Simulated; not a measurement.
Bk, configuration [Rn] 5f7 7s2 7p2 (not the ground configuration). Method: scalar-relativistic Kohn-Sham, LDA (Slater exchange, Perdew-Wang correlation), spin-unpolarised, spherical densities, point nucleus; computed with a radial shooting solver on a logarithmic mesh with Libxc functionals.

Unscreened Slater integrals over Kohn-Sham orbitals (eV).

F0(7p,7p): 5.2354
F2(7p,7p): 2.8369
F0(7p,7s): 5.9937
G1(7p,7s): 3.1768
F0(7p,5f): 6.8064
F2(7p,5f): 1.0304
G2(7p,5f): 0.24979
G4(7p,5f): 0.22476
F0(7p,6p): 6.6484
F2(7p,6p): 1.4948
G0(7p,6p): 0.24363
G2(7p,6p): 0.33786
F0(7s,7s): 7.4426
F0(7s,5f): 9.4261
G3(7s,5f): 0.53094
F0(7s,6p): 9.0813
G1(7s,6p): 0.94184
F0(5f,5f): 21.955
F2(5f,5f): 10.942
F4(5f,5f): 7.1555
F6(5f,5f): 5.2572
F0(5f,6p): 17.324
F2(5f,6p): 7.6402
G2(5f,6p): 4.8916
G4(5f,6p): 3.6436
F0(6p,6p): 15.285
F2(6p,6p): 8.3664

Derived for the open shells (J is the average intra-shell exchange parameter used in DFT+U). 5f: F4/F2 = 0.654, F6/F2 = 0.480, J = (286 F2 + 195 F4 + 250 F6)/6435 = 0.9074 eV. 7p: J = F2/5 = 0.5674 eV.

Cost: the calculation behind this took 0.2 s of wall time on one thread (processor not recorded).
